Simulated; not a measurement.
Consider the redistribution: `[NH]=[W](=[NH])([F])[Cl]` + `[CH3][In]([F])[Cl]` → `[CH3][W](=[NH])(=[NH])[Cl]` + `[F][In]([F])[Cl]`.

Gas-phase electronic energies from the program, PBE0-D4/def2-TZVP geometries. CBS: MP2 limit from def2 TZ/QZ plus the TZ coupled-cluster correction, frozen cores. Functionals use def2-TZVPP. B3LYP here is the variant with VWN-RPA as its local correlation; programs differ in this. def2 core potentials past Kr. For In, W outer-core shells are correlated without core-valence functions, which leaves a few kJ/mol of doubt a bond. Each species was taken in one conformer, which may not be the lowest.

`[NH]=[W](=[NH])([F])[Cl]`:

Cartesian coordinates in Å:
```
N -1.085 -0.994 -0.335
W -0.109 0.440 -0.221
N 1.400 0.074 0.559
F 0.256 1.039 -1.952
Cl -1.223 1.926 1.100
H -1.305 -1.966 -0.181
H 2.067 -0.517 1.031
```

`[CH3][In]([F])[Cl]`:

Z-matrix (Å, degrees):
```
C
In 1 2.122
H 1 1.089 2 109.1
H 1 1.090 2 108.9 3 119.1
H 1 1.088 2 109.1 3 -120.6
F 2 1.947 1 121.8 3 125.3
Cl 2 2.316 1 129.4 3 -54.8
```

`[CH3][W](=[NH])(=[NH])[Cl]`:

Cartesian coordinates in Å:
```
C -0.485 0.786 -1.199
W -0.142 -0.158 0.658
N -0.100 -1.851 0.245
N 1.430 0.433 1.124
Cl -1.760 0.329 2.208
H 0.282 0.558 -1.941
H -1.452 0.452 -1.586
H -0.503 1.869 -1.041
H 0.324 -2.762 0.168
H 2.405 0.345 1.364
```

`[F][In]([F])[Cl]`:

```xyz
4

F     1.389    1.217   -0.628
In    0.021   -0.002   -0.047
F    -0.504   -1.309   -1.356
Cl   -0.906    0.094    2.031
```

| level | ΔE (kJ/mol) | difference from CCSD(T)/CBS |
| --- | --- | --- |
| revPBE-D4 | 89.8 | 8.7 |
| r2SCAN-D4 | 95.2 | 14.1 |
| B97M-V | 91.7 | 10.6 |
| B3LYP-D4 | 92.6 | 11.5 |
| r2SCANh-D4 | 94.3 | 13.2 |
| ωB97X-V | 91.0 | 9.9 |
| B2PLYP | 91.0 | 9.9 |
| revPBE | 94.6 | 13.5 |
| BLYP | 97.9 | 16.8 |
| r2SCAN | 96.0 | 14.9 |
| r2SCAN0 | 93.9 | 12.8 |
| CAM-B3LYP | 97.0 | 15.9 |
| RPA@PBE/def2-TZVPP | 84.7 | 3.6 |
| CCSD(T)/def2-SVP | 76.3 | -4.8 |
| HF/CBS(def2) | 80.6 | -0.5 |
| CCSD/CBS(def2) | 81.4 | 0.3 |
| CCSD(T)/CBS | 81.1 | 0 |

Largest T1 diagnostic among the species: 0.020.

The D4 term adds −4.0 kJ/mol with B3LYP and −2.3 kJ/mol with PBE0; it sums over pairs of atoms, weighted by their polarisabilities, and B3LYP, whose exchange is more repulsive, gets the larger term. Leaving LDA and LC-ωPBE aside and taking each functional with its dispersion term where it has one, the values, not all of them listed here, spread over 7.5 kJ/mol, from PBE-QIDH to r2SCAN-D4. LDA lies +7.7 kJ/mol from PBE without D4. At CCSD(T), def2-SVP lies −4.8 kJ/mol from the extrapolated value and def2-TZVPP +3.4 kJ/mol.

CCSD(T)/CBS has its own doubt, a few kJ/mol and more with outer-core shells, so smaller differences from it don't rank the levels.

Wall-clock times of runs on species here (4 to 10 atoms): revPBE-D4/def2-TZVPP single point (4 runs), 1.4 to 2.3 s each; PBE0-D4/def2-TZVPP single point (4 runs), 1.9 to 2.9 s each; B3LYP-D4/def2-TZVPP single point (4 runs), 2.5 to 4.6 s each; CCSD(T)/def2-SVP single point (4 runs), 2.1 to 8.5 s each; PBE0-D4/def2-TZVP relaxation (4 runs), 12 to 22 s each; CCSD(T)/def2-TZVPP single point (4 runs), 28 s to 3.1 min each. They ran on 2 to 4 threads of Arm Neoverse V1 (where recorded). Some hosts were shared, and the program was a development build.
